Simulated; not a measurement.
**Competing steps**

Reactants: SiH₂Cl₂ ([Cl][SiH2][Cl]) + CH₄O ([CH3][OH]) (brackets give SMILES or just the links). Saddle points were found for several chosen steps; others may exist. Gas-phase electronic energies, without zero-point energy, by CCSD(T) at an estimated basis limit (MP2 extrapolated from triple and quadruple zeta, plus CCSD(T) − MP2 in triple zeta); the program, def2-TZVPP and QZVPP, frozen cores, on PBE0-D4/def2-TZVP structures. Extrapolation: Hartree–Fock as exp(−7.88 √X), correlation as X^−2.97. No counterpoise correction.

Question: Rank the steps by the energy of their saddle points, lowest first, and give each saddle's height above the lowest. (Judge from chemistry; the value comes from the calculation.)
A. four-centre ligand exchange, to CH₅ClOSi ([CH3][O][SiH2][Cl]) + HCl (breaks or loosens Cl–Si, H–O; forms Cl–H, O–Si)
B. four-centre ligand exchange, to CH₄Cl₂OSi ([CH3][O][SiH]([Cl])[Cl]) + H₂ (breaks or loosens H–O, H–Si; forms H–H, O–Si)

Answer: By the calculation: A (0.000 eV), B (0.667 eV). Heights count from the lowest.

The lowest of these saddles lies at 0.668 eV relative to the separated reactants.

Question: Does the lowest of these saddles lead to the lowest end structure (the products still in contact)? (A judgement: the text doesn't fix the answer.)

Answer: The calculation gives: No: the step over a higher saddle ends lower. Relative to the separated reactants, the ends lie at -0.324 (CH₅ClOSi ([CH3][O][SiH2][Cl]) + HCl); -0.992 (CH₄Cl₂OSi ([CH3][O][SiH]([Cl])[Cl]) + H₂) eV.

No T1 diagnostic of these runs exceeds 0.011.

For scale, one of the runs: CCSD(T)/def2-TZVPP, 272 basis functions, launched by `dft run in.yaml --threads 8 --pin off --events-out ev --progress --plain --max-ram 19148MiB`. Time: 2.1 min of wall clock on 8 CPU threads of an Arm Neoverse V2; the host was shared. Peak host memory: 6.9 GiB.
